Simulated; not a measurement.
`C[SiH2]C(C)S` and `C[SiH2]C(F)S` differ in one atom or group.

PBE0-D4/def2-TZVP geometries, multiplicity 1. Each molecule was computed in one conformer, which needn't be the lowest.

```tsv
property	`C[SiH2]C(C)S`
HOMO energy (B3LYP/def2-TZVPP) / eV	-6.44
size of the dipole moment (ωB97M-V/def2-TZVPP) / D	0.97
HOMO energy (ωB97M-V/def2-TZVPP) / eV	-8.88
size of the dipole moment (PBE/def2-TZVPP) / D	0.94
LUMO energy (PBE0/def2-TZVPP) / eV	0.27
LUMO energy (PBE/def2-TZVPP) / eV	-0.66
```

Give the same properties after the change, and the shifts. (Best estimate.)

Computed: 
```csv
property,`C[SiH2]C(F)S`,shift
HOMO energy (B3LYP/def2-TZVPP) / eV,-7.19,-0.75
size of the dipole moment (ωB97M-V/def2-TZVPP) / D,1.76,0.79
HOMO energy (ωB97M-V/def2-TZVPP) / eV,-9.65,-0.77
size of the dipole moment (PBE/def2-TZVPP) / D,1.65,0.71
LUMO energy (PBE0/def2-TZVPP) / eV,0.25,-0.02
LUMO energy (PBE/def2-TZVPP) / eV,-0.70,-0.04
```

Dipoles are sizes alone; their direction can turn.

B3LYP here is the variant with VWN-RPA as its local correlation; programs differ in this.

Positive LUMOs are unbound, so they and the gaps depend on the basis.

Wall-clock time of a run on species here: PBE0-D4/def2-TZVP vibrational analysis, 3.7 min. It ran on 4 threads (processor not recorded). Development build of the program.
